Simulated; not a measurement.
`FB1CS1` + `C[CH2][GaH][CH3]` → `[CH3][GaH][B]1CS1` + `CCF` at 298.15 K and 1 bar (formal exchange of groups at a B–F bond).

Isolated molecules relaxed with PBE0-D4/def2-TZVP; ΔE leaves out vibrations. CCSD(T)/CBS is the MP2 limit (def2-TZVPP, def2-QZVPP) plus CCSD(T) − MP2 in def2-TZVPP, frozen cores. For Ga outer-core shells are correlated without core-valence functions, which leaves a few kJ/mol of doubt a bond. Scalar relativity is left out up to krypton. One conformer a species, not always the lowest.

```csv
species,CCSD(T)/CBS energy (Eh),H − E (kJ/mol),S (J/(mol·K))
`FB1CS1`,-561.66504,103.1,281.4
`C[CH2][GaH][CH3]`,-2043.51205,302.2,366.8
`[CH3][GaH][B]1CS1`,-2426.21720,218.0,390.0
`CCF`,-178.90141,191.2,263.6
```

H − E and S are ideal-gas, rigid-rotor, harmonic terms from PBE0-D4/def2-TZVP, for one conformer and one mirror image of each species. 1 Eh = 2625.50 kJ/mol, R = 8.31446 J/(mol·K).

Q: By hand: ΔE, ΔH, ΔS and ΔG.

A: ΔE = (-2426.21720) + (-178.90141) − (-561.66504) − (-2043.51205) = 0.05848 Eh = 153.5 kJ/mol. Δ(H − E) = 218.0 + 191.2 − 103.1 − 302.2 = 3.9, so ΔH = 157.4 kJ/mol. ΔS = 390.0 + 263.6 − 281.4 − 366.8 = 5.4 J/(mol·K). ΔG = 157.4 − 298.15 × (5.4)/1000 = 155.8 kJ/mol.

Q: By hand: the equilibrium constant, and the temperature at which ΔG would vanish if ΔH and ΔS stayed fixed.

A: log₁₀ K = −ΔG/(RT ln 10) = -27.3. ΔG = 0 at ΔH/ΔS = 29148 K, far beyond where these terms or the molecules hold.

The number of gas molecules stays the same, so ΔS is small and ΔH decides. A doubt of 5 kJ/mol in ΔE shifts log₁₀ K by 0.9 here. Other conformers and mirror images would add mixing entropy, several J/(mol·K) or more a flexible species. Modes under 60 cm⁻¹, often nearly free rotors, make the harmonic entropy too high. These are equilibria of isolated gas molecules and say nothing of rates. Largest T1 diagnostic: 0.015 (customary marks: 0.02 for closed shells, 0.045 for open ones).

Wall times of runs on species here (6 to 13 atoms): PBE0-D4/def2-TZVPP single point (4 runs), 1.6 to 2.8 s each; MP2/def2-QZVPP single point (4 runs), 10 to 34 s each; PBE0-D4/def2-TZVP relaxation (4 runs), 9.5 to 42 s each; CCSD(T)/def2-TZVPP single point (4 runs), 9.5 s to 3.1 min each; PBE0-D4/def2-TZVP vibrational analysis (4 runs), 30 s to 2.6 min each. They ran on 2 to 4 threads of Arm Neoverse V1 or Intel Xeon Platinum 8581C (where recorded). Some hosts were shared with other jobs. The program was a development build.
